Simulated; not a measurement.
Results of a calculation; reference values are marked as such.
Species: the plutonium ion Pu51+. Configuration: [Kr] 4d7 (the NIST ground configuration). Level of theory: scalar-relativistic Kohn-Sham, LDA (Slater exchange, VWN5 correlation), spin-polarised, spherical densities, finite nucleus; open shells are filled with parallel spins first (spin-orbit coupling, left out, can overturn this in heavy ions); Fermi nuclear charge, rms radius 5.8948 fm (a radial shooting solver on a logarithmic mesh with Libxc functionals).

Normalised radial functions P(r) = r R(r), r in bohr:

r,4s down,4d up,4d down
0.0006788,0.2674,0.0000,0.0000
0.0007654,0.2892,0.0000,0.0000
0.000863,0.3122,0.0001,0.0001
0.000973,0.3364,0.0001,0.0001
0.001088,0.3602,0.0001,0.0001
0.001227,0.3866,0.0001,0.0001
0.001384,0.4141,0.0002,0.0002
0.00156,0.4423,0.0002,0.0002
0.001759,0.4710,0.0003,0.0003
0.001983,0.4998,0.0005,0.0005
0.002236,0.5282,0.0006,0.0006
0.002521,0.5556,0.0009,0.0009
0.002842,0.5813,0.0012,0.0012
0.003205,0.6044,0.0016,0.0016
0.003585,0.6225,0.0022,0.0022
0.004042,0.6371,0.0030,0.0030
0.004557,0.6453,0.0041,0.0041
0.005138,0.6455,0.0056,0.0056
0.005793,0.6356,0.0077,0.0077
0.006531,0.6138,0.0105,0.0105
0.007364,0.5779,0.0143,0.0143
0.008303,0.5258,0.0195,0.0195
0.009362,0.4557,0.0264,0.0264
0.01056,0.3661,0.0357,0.0357
0.0119,0.2561,0.0480,0.0480
0.01331,0.1353,0.0631,0.0631
0.01501,-0.0122,0.0842,0.0842
0.01692,-0.1750,0.1117,0.1117
0.01908,-0.3476,0.1472,0.1471
0.02151,-0.5216,0.1924,0.1924
0.02426,-0.6858,0.2493,0.2493
0.02735,-0.8263,0.3198,0.3198
0.03083,-0.9267,0.4056,0.4055
0.03477,-0.9696,0.5075,0.5073
0.0392,-0.9381,0.6253,0.6252
0.04384,-0.8300,0.7480,0.7478
0.04943,-0.6234,0.8887,0.8884
0.05574,-0.3264,1.0313,1.0309
0.06284,0.0436,1.1639,1.1634
0.07085,0.4530,1.2704,1.2698
0.07989,0.8523,1.3308,1.3301
0.09007,1.1797,1.3227,1.3219
0.1016,1.3696,1.2241,1.2232
0.1145,1.3646,1.0175,1.0165
0.1291,1.1308,0.6951,0.6940
0.1456,0.6710,0.2644,0.2632
0.1628,0.0799,-0.2123,-0.2136
0.1836,-0.6417,-0.7598,-0.7609
0.207,-1.3382,-1.2847,-1.2853
0.2334,-1.8878,-1.7178,-1.7176
0.2631,-2.1966,-1.9973,-1.9963
0.2967,-2.2261,-2.0838,-2.0825
0.3345,-2.0035,-1.9737,-1.9726
0.3771,-1.6109,-1.7014,-1.7012
0.4252,-1.1559,-1.3315,-1.3325
0.4794,-0.7360,-0.9404,-0.9423
0.5363,-0.4303,-0.6149,-0.6170
0.6046,-0.2115,-0.3467,-0.3486
0.6817,-0.0892,-0.1708,-0.1722
0.7686,-0.0317,-0.0725,-0.0732
0.8667,-0.0093,-0.0260,-0.0263
0.9771,-0.0022,-0.0077,-0.0079

4s down: eigenvalue -3752.9 eV, 3 radial nodes at r = 0.0149, 0.0620, 0.165 bohr, <r> = 0.289 bohr, 90 % of the charge inside 0.409 bohr. 4d up: eigenvalue -2995.8 eV, 1 radial node at r = 0.155 bohr, <r> = 0.303 bohr, 90 % of the charge inside 0.441 bohr. 4d down: eigenvalue -2986.5 eV, 1 radial node at r = 0.155 bohr, <r> = 0.303 bohr, 90 % of the charge inside 0.442 bohr.

Time and hardware: the run behind this took 0.19 s of wall time on one thread (processor not recorded).
